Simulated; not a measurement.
`FB(F)F` and `COB(F)F` differ in one atom or group.

PBE0-D4/def2-TZVP geometries, multiplicity 1. Each molecule was computed in one conformer, which needn't be the lowest.

| property | `FB(F)F` |
| --- | --- |
| HOMO energy (ωB97M-V/def2-TZVPP) / eV | -14.75 |
| LUMO energy (ωB97M-V/def2-TZVPP) / eV | 1.65 |
| HOMO energy (PBE/def2-TZVPP) / eV | -9.99 |
| HOMO–LUMO gap (PBE0/def2-TZVPP) / eV | 12.68 |
| HOMO–LUMO gap (ωB97M-V/def2-TZVPP) / eV | 16.40 |
| size of the dipole moment (ωB97M-V/def2-TZVPP) / D | 0.00 |

(1) Give the same properties after the change, and the shifts. (An estimate is asked.)

Answers

(1) Computed: 
```
                                          property  `COB(F)F`  shift
             HOMO energy (ωB97M-V/def2-TZVPP) / eV     -11.83   2.92
             LUMO energy (ωB97M-V/def2-TZVPP) / eV       2.02   0.37
                 HOMO energy (PBE/def2-TZVPP) / eV      -7.80   2.19
              HOMO–LUMO gap (PBE0/def2-TZVPP) / eV      10.19  -2.49
           HOMO–LUMO gap (ωB97M-V/def2-TZVPP) / eV      13.84  -2.56
size of the dipole moment (ωB97M-V/def2-TZVPP) / D       2.34   2.34
```

With PBE0 the HOMO rises by 2.79 eV and the LUMO rises by 0.30 eV, so the gap narrows by about 2.49 eV. PBE moves the HOMO by 2.19 eV and ωB97M-V by 2.92 eV. The zero-point energy changes by 105.9 kJ/mol with +12 modes.

Positive LUMOs are unbound, so they and the gaps depend on the basis.

Wall-clock times of runs on species here (4 to 8 atoms): PBE0-D4/def2-TZVPP single point (2 runs), 0.35 to 2.8 s each; B97M-V/def2-TZVPP single point (2 runs), 0.65 to 10 s each; PBE0-D4/def2-TZVP relaxation (2 runs), 2.3 to 45 s each; PBE0-D4/def2-TZVP vibrational analysis (2 runs), 5.5 s to 1.9 min each. They ran on 2 to 4 threads of Intel Xeon 6975P-C (where recorded). Some hosts were shared, so the times are rough. The program was a development build.
